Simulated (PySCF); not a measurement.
PySCF job for C₅H₇F, SMILES CC1=C(F)CC1, ωB97X/def2-TZVP. Geometry optimised at PBE0-D3(BJ)/def2-SVP. The structure was generated by enumeration, and PubChem lists no compound with its InChIKey, so it may never have been made.

```python
import numpy as np
from pyscf import gto, scf, dft, lo
from pyscf.data import radii
from pyscf.prop.polarizability import rks as pol

mol = gto.M(
    atom='''
    C    -0.37359382    2.05142964   -0.00000000
    C     0.12126232    0.65645618    0.00000000
    C    -0.42019684   -0.56816164    0.00000000
    F    -1.66966117   -1.00416530   -0.00000000
    C     0.85181053   -1.34916038    0.00000000
    C     1.51875000    0.06214320   -0.00000000
    H    -0.01504268    2.60218651    0.88568933
    H    -1.47241331    2.08122663    0.00000000
    H    -0.01504268    2.60218651   -0.88568933
    H     1.04750166   -1.95865894    0.89708699
    H     1.04750166   -1.95865893   -0.89708700
    H     2.12312634    0.27648196   -0.89702446
    H     2.12312634    0.27648196    0.89702446
    ''',
    basis='def2-TZVP',
    charge=0,
    spin=0,
    symmetry=True,
    max_memory=1600,
    verbose=4,
)
mf = dft.RKS(mol, xc='wb97x').density_fit(auxbasis='def2-universal-jkfit')
mf.grids.level = 3
mf.conv_tol = 1e-10
mf.max_cycle = 100
mf.kernel()
mf.analyze()

# [left out here: the lines that compute and print the populations, bond orders and multipoles]
```

Log of the run:

```
PySCF version 2.14.0

[INPUT] verbose = 4
[INPUT] num. atoms = 13
[INPUT] num. electrons = 46
[INPUT] charge = 0
[INPUT] spin (= nelec alpha-beta = 2S) = 0
[INPUT] symmetry True subgroup None
[INPUT] Mole.unit = angstrom
[INPUT] Symbol           X                Y                Z      unit          X                Y                Z       unit  Magmom
[INPUT]  1 C     -0.373593820000   2.051429640000   0.000000000000 AA   -0.705990001630   3.876640183415   0.000000000000 Bohr   0.0
[INPUT]  2 C      0.121262320000   0.656456180000   0.000000000000 AA    0.229152574029   1.240522392978   0.000000000000 Bohr   0.0
[INPUT]  3 C     -0.420196840000  -0.568161640000   0.000000000000 AA   -0.794056946008  -1.073669894084   0.000000000000 Bohr   0.0
[INPUT]  4 F     -1.669661170000  -1.004165300000   0.000000000000 AA   -3.155202332121  -1.897597400792   0.000000000000 Bohr   0.0
[INPUT]  5 C      0.851810530000  -1.349160380000   0.000000000000 AA    1.609688611721  -2.549543616314   0.000000000000 Bohr   0.0
[INPUT]  6 C      1.518750000000   0.062143200000   0.000000000000 AA    2.870021551683   0.117433628504   0.000000000000 Bohr   0.0
[INPUT]  7 H     -0.015042680000   2.602186510000   0.885689330000 AA   -0.028426545379   4.917419828938   1.673710265150 Bohr   0.0
[INPUT]  8 H     -1.472413310000   2.081226630000   0.000000000000 AA   -2.782457898064   3.932948333852   0.000000000000 Bohr   0.0
[INPUT]  9 H     -0.015042680000   2.602186510000  -0.885689330000 AA   -0.028426545379   4.917419828938  -1.673710265150 Bohr   0.0
[INPUT] 10 H      1.047501660000  -1.958658940000   0.897086990000 AA    1.979491252427  -3.701328968031   1.695248721010 Bohr   0.0
[INPUT] 11 H      1.047501660000  -1.958658930000  -0.897087000000 AA    1.979491252427  -3.701328949134  -1.695248739908 Bohr   0.0
[INPUT] 12 H      2.123126340000   0.276481960000  -0.897024460000 AA    4.012127310450   0.522475182783  -1.695130556436 Bohr   0.0
[...]
MO #217 (A' #140), energy= 7.72746153164851 occ= 0
MO #218 (A" #78), energy= 8.43813753434129 occ= 0
MO #219 (A' #141), energy= 8.53339644324261 occ= 0
MO #220 (A" #79), energy= 8.89223620881587 occ= 0
MO #221 (A' #142), energy= 9.00508095378209 occ= 0
MO #222 (A' #143), energy= 9.09242512420147 occ= 0
MO #223 (A' #144), energy= 22.3434144490919 occ= 0
MO #224 (A' #145), energy= 22.4322711834335 occ= 0
MO #225 (A' #146), energy= 22.5578764862686 occ= 0
MO #226 (A' #147), energy= 22.7933080338102 occ= 0
MO #227 (A' #148), energy= 23.4954783629553 occ= 0
MO #228 (A' #149), energy= 57.2988472006077 occ= 0
 ** Mulliken pop on meta-lowdin orthogonal AOs  **
 ** Mulliken pop  **
pop of  0 C 1s            1.99991
pop of  0 C 2s            1.00920
pop of  0 C 3s            0.00216
pop of  0 C 4s            0.00098
pop of  0 C 5s            0.00005
pop of  0 C 2px           1.12777
pop of  0 C 2py           1.05475
pop of  0 C 2pz           1.12858
pop of  0 C 3px           0.00252
pop of  0 C 3py           0.00321
pop of  0 C 3pz           0.00187
pop of  0 C 4px           0.00027
pop of  0 C 4py           0.00075
pop of  0 C 4pz           0.00012
pop of  0 C 3dxy          0.00066
pop of  0 C 3dyz          0.00098
pop of  0 C 3dz^2         0.00118
pop of  0 C 3dxz          0.00071
pop of  0 C 3dx2-y2       0.00142
pop of  0 C 4dxy          0.00018
pop of  0 C 4dyz          0.00017
pop of  0 C 4dz^2         0.00009
pop of  0 C 4dxz          0.00003
pop of  0 C 4dx2-y2       0.00024
pop of  0 C 4f-3          0.00008
pop of  0 C 4f-2          0.00010
pop of  0 C 4f-1          0.00078
pop of  0 C 4f+0          0.00003
pop of  0 C 4f+1          0.00045
pop of  0 C 4f+2          0.00002
pop of  0 C 4f+3          0.00068
pop of  1 C 1s            1.99991
pop of  1 C 2s            0.96192
pop of  1 C 3s            0.00296
pop of  1 C 4s            0.00045
pop of  1 C 5s            0.00012
pop of  1 C 2px           1.00224
pop of  1 C 2py           1.01637
pop of  1 C 2pz           1.03511
pop of  1 C 3px           0.00400
pop of  1 C 3py           0.00297
pop of  1 C 3pz           0.00529
pop of  1 C 4px           0.00036
pop of  1 C 4py           0.00082
pop of  1 C 4pz           0.00016
pop of  1 C 3dxy          0.00144
pop of  1 C 3dyz          0.00238
pop of  1 C 3dz^2         0.00202
pop of  1 C 3dxz          0.00035
pop of  1 C 3dx2-y2       0.00111
pop of  1 C 4dxy          0.00055
pop of  1 C 4dyz          0.00016
pop of  1 C 4dz^2         0.00024
pop of  1 C 4dxz          0.00012
pop of  1 C 4dx2-y2       0.00046
pop of  1 C 4f-3          0.00027
pop of  1 C 4f-2          0.00007
pop of  1 C 4f-1          0.00082
pop of  1 C 4f+0          0.00042
pop of  1 C 4f+1          0.00027
pop of  1 C 4f+2          0.00018
pop of  1 C 4f+3          0.00062
pop of  2 C 1s            1.99992
pop of  2 C 2s            0.93003
pop of  2 C 3s            0.00606
pop of  2 C 4s            0.00057
pop of  2 C 5s            0.00017
pop of  2 C 2px           0.72106
pop of  2 C 2py           1.02084
pop of  2 C 2pz           1.02521
pop of  2 C 3px           0.00882
pop of  2 C 3py           0.00698
pop of  2 C 3pz           0.00257
pop of  2 C 4px           0.00027
pop of  2 C 4py           0.00067
pop of  2 C 4pz           0.00015
pop of  2 C 3dxy          0.00274
pop of  2 C 3dyz          0.00254
pop of  2 C 3dz^2         0.00196
pop of  2 C 3dxz          0.00349
pop of  2 C 3dx2-y2       0.00223
pop of  2 C 4dxy          0.00058
pop of  2 C 4dyz          0.00004
pop of  2 C 4dz^2         0.00033
pop of  2 C 4dxz          0.00018
pop of  2 C 4dx2-y2       0.00070
pop of  2 C 4f-3          0.00062
pop of  2 C 4f-2          0.00012
pop of  2 C 4f-1          0.00042
pop of  2 C 4f+0          0.00055
pop of  2 C 4f+1          0.00090
pop of  2 C 4f+2          0.00012
pop of  2 C 4f+3          0.00058
pop of  3 F 1s            1.99997
pop of  3 F 2s            1.81343
pop of  3 F 3s            0.00444
pop of  3 F 4s            0.00069
pop of  3 F 5s            0.00002
pop of  3 F 2px           1.60056
pop of  3 F 2py           1.90909
pop of  3 F 2pz           1.91587
pop of  3 F 3px           0.00170
pop of  3 F 3py           0.00355
pop of  3 F 3pz           0.00219
pop of  3 F 4px           0.00027
pop of  3 F 4py           0.00017
pop of  3 F 4pz           0.00026
pop of  3 F 3dxy          0.00212
pop of  3 F 3dyz          0.00016
pop of  3 F 3dz^2         0.00118
pop of  3 F 3dxz          0.00126
pop of  3 F 3dx2-y2       0.00264
pop of  3 F 4dxy          0.00022
pop of  3 F 4dyz          0.00001
pop of  3 F 4dz^2         0.00014
pop of  3 F 4dxz          0.00010
pop of  3 F 4dx2-y2       0.00029
pop of  3 F 4f-3          0.00013
pop of  3 F 4f-2          0.00002
pop of  3 F 4f-1          0.00001
pop of  3 F 4f+0          0.00003
pop of  3 F 4f+1          0.00008
pop of  3 F 4f+2          0.00003
pop of  3 F 4f+3          0.00009
pop of  4 C 1s            1.99991
pop of  4 C 2s            1.00736
pop of  4 C 3s            0.00231
pop of  4 C 4s            0.00080
pop of  4 C 5s            0.00004
pop of  4 C 2px           1.02890
pop of  4 C 2py           1.03129
pop of  4 C 2pz           1.12714
pop of  4 C 3px           0.00298
pop of  4 C 3py           0.00342
pop of  4 C 3pz           0.00213
pop of  4 C 4px           0.00054
pop of  4 C 4py           0.00022
pop of  4 C 4pz           0.00044
pop of  4 C 3dxy          0.00131
pop of  4 C 3dyz          0.00117
pop of  4 C 3dz^2         0.00235
pop of  4 C 3dxz          0.00086
pop of  4 C 3dx2-y2       0.00136
pop of  4 C 4dxy          0.00020
pop of  4 C 4dyz          0.00039
pop of  4 C 4dz^2         0.00028
pop of  4 C 4dxz          0.00004
pop of  4 C 4dx2-y2       0.00026
pop of  4 C 4f-3          0.00019
pop of  4 C 4f-2          0.00020
pop of  4 C 4f-1          0.00111
pop of  4 C 4f+0          0.00002
pop of  4 C 4f+1          0.00013
pop of  4 C 4f+2          0.00023
pop of  4 C 4f+3          0.00026
pop of  5 C 1s            1.99991
pop of  5 C 2s            1.00460
pop of  5 C 3s            0.00205
pop of  5 C 4s            0.00059
pop of  5 C 5s            0.00002
pop of  5 C 2px           1.02155
pop of  5 C 2py           1.01419
pop of  5 C 2pz           1.12295
pop of  5 C 3px           0.00334
pop of  5 C 3py           0.00209
pop of  5 C 3pz           0.00202
pop of  5 C 4px           0.00025
pop of  5 C 4py           0.00023
pop of  5 C 4pz           0.00035
pop of  5 C 3dxy          0.00115
pop of  5 C 3dyz          0.00030
pop of  5 C 3dz^2         0.00222
pop of  5 C 3dxz          0.00189
pop of  5 C 3dx2-y2       0.00084
pop of  5 C 4dxy          0.00021
pop of  5 C 4dyz          0.00010
pop of  5 C 4dz^2         0.00026
pop of  5 C 4dxz          0.00030
pop of  5 C 4dx2-y2       0.00025
pop of  5 C 4f-3          0.00025
pop of  5 C 4f-2          0.00015
pop of  5 C 4f-1          0.00014
pop of  5 C 4f+0          0.00002
pop of  5 C 4f+1          0.00107
pop of  5 C 4f+2          0.00024
pop of  5 C 4f+3          0.00012
pop of  6 H 1s            0.87283
pop of  6 H 2s            0.00388
pop of  6 H 3s            0.00219
pop of  6 H 2px           0.00011
pop of  6 H 2py           0.00026
pop of  6 H 2pz           0.00052
pop of  7 H 1s            0.86806
pop of  7 H 2s            0.00430
pop of  7 H 3s            0.00225
pop of  7 H 2px           0.00080
pop of  7 H 2py           0.00004
pop of  7 H 2pz           0.00003
pop of  8 H 1s            0.87283
pop of  8 H 2s            0.00388
pop of  8 H 3s            0.00219
pop of  8 H 2px           0.00011
pop of  8 H 2py           0.00026
pop of  8 H 2pz           0.00052
pop of  9 H 1s            0.88258
pop of  9 H 2s            0.00420
pop of  9 H 3s            0.00222
pop of  9 H 2px           0.00012
pop of  9 H 2py           0.00032
pop of  9 H 2pz           0.00055
pop of  10 H 1s           0.88258
pop of  10 H 2s           0.00420
pop of  10 H 3s           0.00222
pop of  10 H 2px          0.00012
pop of  10 H 2py          0.00032
pop of  10 H 2pz          0.00055
pop of  11 H 1s           0.89167
pop of  11 H 2s           0.00376
pop of  11 H 3s           0.00219
pop of  11 H 2px          0.00029
pop of  11 H 2py          0.00014
pop of  11 H 2pz          0.00056
pop of  12 H 1s           0.89167
pop of  12 H 2s           0.00376
pop of  12 H 3s           0.00219
pop of  12 H 2px          0.00029
pop of  12 H 2py          0.00014
pop of  12 H 2pz          0.00056
 [note: PySCF takes these on meta-Lowdin orbitals]
 ** Mulliken atomic charges  **
charge of    0C =     -0.33993
charge of    1C =     -0.04419
charge of    2C =      0.25858
charge of    3F =     -0.26071
charge of    4C =     -0.21783
charge of    5C =     -0.18366
charge of    6H =      0.12022
charge of    7H =      0.12453
charge of    8H =      0.12022
charge of    9H =      0.11001
charge of   10H =      0.11001
charge of   11H =      0.10138
charge of   12H =      0.10138
Dipole moment(X, Y, Z, Debye):  1.33156,  0.68323, -0.00000
Mulliken charges [-0.3139 -0.1308  0.1598 -0.2001 -0.1662 -0.1449  0.1262  0.133   0.1262
  0.1051  0.1051  0.1002  0.1002] spin [0. 0. 0. 0. 0. 0. 0. 0. 0. 0. 0. 0. 0.]
lowdin charges [-0.2735 -0.177  -0.284   0.1949 -0.1959 -0.1838  0.1313  0.1345  0.1313
  0.1327  0.1327  0.1284  0.1284] spin [0. 0. 0. 0. 0. 0. 0. 0. 0. 0. 0. 0. 0.]
meta_lowdin charges [-0.3399 -0.0442  0.2586 -0.2607 -0.2178 -0.1837  0.1202  0.1245  0.1202
  0.11    0.11    0.1014  0.1014] spin [0. 0. 0. 0. 0. 0. 0. 0. 0. 0. 0. 0. 0.]
IAO charges [-0.427  -0.0506  0.2742 -0.2683 -0.2769 -0.2388  0.1487  0.1541  0.1487
  0.1387  0.1387  0.1293  0.1293] spin [0. 0. 0. 0. 0. 0. 0. 0. 0. 0. 0. 0. 0.]
bond order C1-C2: Mayer 0.873, Wiberg (Lowdin) 1.297
bond order C1-C3: Mayer 0.017, Wiberg (Lowdin) 0.181
bond order C2-C3: Mayer 1.751, Wiberg (Lowdin) 1.790
bond order C2-F4: Mayer -0.013, Wiberg (Lowdin) 0.134
bond order C3-F4: Mayer 1.082, Wiberg (Lowdin) 1.784
bond order C2-C5: Mayer -0.085, Wiberg (Lowdin) 0.362
bond order C3-C5: Mayer 1.106, Wiberg (Lowdin) 1.183
bond order C1-C6: Mayer -0.005, Wiberg (Lowdin) 0.108
bond order C2-C6: Mayer 0.974, Wiberg (Lowdin) 1.115
bond order C3-C6: Mayer 0.021, Wiberg (Lowdin) 0.423
bond order C5-C6: Mayer 1.022, Wiberg (Lowdin) 1.116
bond order C1-H7: Mayer 0.977, Wiberg (Lowdin) 0.889
bond order C1-H8: Mayer 0.982, Wiberg (Lowdin) 0.890
bond order C1-H9: Mayer 0.977, Wiberg (Lowdin) 0.889
bond order C5-H10: Mayer 0.946, Wiberg (Lowdin) 0.866
bond order C5-H11: Mayer 0.946, Wiberg (Lowdin) 0.866
bond order C6-H12: Mayer 0.953, Wiberg (Lowdin) 0.869
bond order C6-H13: Mayer 0.953, Wiberg (Lowdin) 0.869
dipole / D [ 1.3316  0.6832 -0.    ] traceless quadrupole (Buckingham) / D A [[-2.5131 -2.6836 -0.    ]
 [-2.6836  2.2059  0.    ]
 [-0.      0.      0.3072]]
ESP charges [-0.738   0.2257  0.1527 -0.1707 -0.2899 -0.2421  0.203   0.2057  0.203
  0.1251  0.1251  0.1002  0.1002]
Isotropic polarizability 57.7399944943
Polarizability anisotropy 21.0192914751
```

The calculation finished and met its thresholds.

Cost: about 100 core-seconds (a rough figure).
